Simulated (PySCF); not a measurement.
These are PySCF 2.14.0 with PBE-D3(BJ)/def2-TZVP // PBE-D3(BJ)/def2-SVP values and carry that method's errors. Gas-phase values, no solvent. 

Reference species (SMILES): `c1ccc2cocc2c1` (neutral, multiplicity 1).

```yaml
LUMO: -2.19 eV
HOMO–LUMO gap: 2.70 eV
HOMO: -4.89 eV
dipole_moment: 0.22 D
```

Changed species: `c1ccc2=CC(=C)C=c2c1` (E = C(=C); the reference has E = O).

Question: Give the shifts of the LUMO, HOMO–LUMO gap, HOMO and dipole moment.

Answer: the LUMO falls by 1.28 eV, to -3.47 eV; the HOMO–LUMO gap decreases by 1.61 eV, to 1.09 eV; the HOMO rises by 0.33 eV, to -4.56 eV; the dipole moment rises by 0.63 D, to 0.85 D.
